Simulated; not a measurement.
Reactions of C2H7BO, SMILES `CBOC`.

Calculated with an electronic-structure code (gas phase, PBE0-D4/def2-TZVP geometries, no zero-point term in ΔE). CBS: MP2 limit from def2 TZ/QZ plus the TZ coupled-cluster correction, frozen cores. This one scheme is used for every species. Functionals use def2-TZVPP. For Br, Ga outer-core shells are correlated without core-valence functions, which leaves a few kJ/mol of doubt a bond. Scalar relativity is left out up to krypton. Each species was taken in one conformer, which may not be the lowest.

| reaction | ωB97M-V (eV) | CCSD(T)/CBS(def2) (eV) |
| --- | --- | --- |
| `CBOC` + `CC#N` → `CCC#N` + `BOC` | 0.57 | 0.54 |
| `CBOC` + `O=C(O)O` → `CBOC(=O)O` + CH₃OH | 0.39 | 0.37 |
| `CBOC` + `BS` → `BSBC` + CH₃OH | 0.90 | 0.84 |
| `CBOC` + `O[SiH2][SiH3]` → `CBO[SiH2][SiH3]` + CH₃OH | 0.13 | 0.12 |
| `CBOC` + `CCF` → `CBC(C)F` + CH₃OH | 1.58 | 1.58 |
| `CBOC` + `[OH][Ga]([SH])[Br]` → `C[O][Ga]([SH])[Br]` + `CBO` | 0.02 | 0.02 |
| `CBOC` + `O[SiH](O)F` → `CBO[SiH](O)F` + CH₃OH | 0.16 | 0.14 |
| `CBOC` + `CNC=O` → `CN(C)C=O` + `CBO` | -0.32 | -0.34 |

Largest T1 diagnostic: 0.015, for `BS`.

Wall-clock times of runs on species here: PBE0-D4/def2-TZVP vibrational analysis (17 runs), 8 s to 4.1 min each. They ran on 2 to 4 threads of various AMD EPYC, Arm Neoverse and Intel Xeon processors (where recorded), plus one NVIDIA H100 GPU for one of the runs. Some shared hosts and GPUs; development build.
